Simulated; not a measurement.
Ideal-gas functions of `FC1=N[SiH]1Cl` at 600 K and 1 bar, from a frequency run at PBE0-D4/def2-TZVP.

Molar mass 109.56 g/mol, point group C1 (symmetry number 1), electronic degeneracy 1, moments of inertia 53.883, 305.014, 326.204 u Å². Harmonic wavenumbers (cm⁻¹, unscaled): 141, 229, 375, 447, 550, 598, 732, 786, 832, 1320, 1678, 2305.

Use S(trans) = R[1.5 ln M + 2.5 ln T − 1.1517]; rotational temperatures θ = 24.2544 K / I; S(rot) = R[ln(√π/σ · √(T³/θAθBθC)) + 1.5]; for each mode x = 1.438777 ν̃/T, S = R[x/(eˣ − 1) − ln(1 − e⁻ˣ)] and H = RT x/(eˣ − 1); 1 cm⁻¹ = 0.0119627 kJ/mol; R = 8.31446 J/(mol·K).

Question: By hand: the entropy, in J/(mol·K).

Answer: Translation 182.0. Rotation: θ = 0.4501, 0.0795, 0.0744 K, giving 121.7. Vibration, mode by mode: 17.37, 13.40, 9.47, 8.12, 6.59, 6.00, 4.63, 4.18, 3.83, 1.52, 0.76, 0.22, in all 76.1. Electronic 0.0. Sum 379.8 J/(mol·K).

Question: By hand: H − E and G − E in kJ/mol, counted from the electronic energy.

Answer: Zero-point energy ½ × 9993 × 0.0119627 = 59.8; thermal vibration 24.7; translation, rotation and pV give 4 RT = 20.0. H − E = 104.5 kJ/mol, and G − E = 104.5 − 600 × 379.8/1000 = -123.4 kJ/mol.

Vibration gives 20 % of the entropy, 17.4 J/(mol·K) of it from the mode under 150 cm⁻¹: soft modes count most, and the harmonic formula is weakest for them. The sum counts one conformer and one mirror image; others add a mixing term.

Wall times of runs on this molecule (6 atoms): PBE0-D4/def2-TZVP relaxation, 38 s; PBE0-D4/def2-TZVP vibrational analysis, 2 min. They ran on 2 threads of Arm Neoverse V1. The hosts were shared with other jobs. The program was a development build.
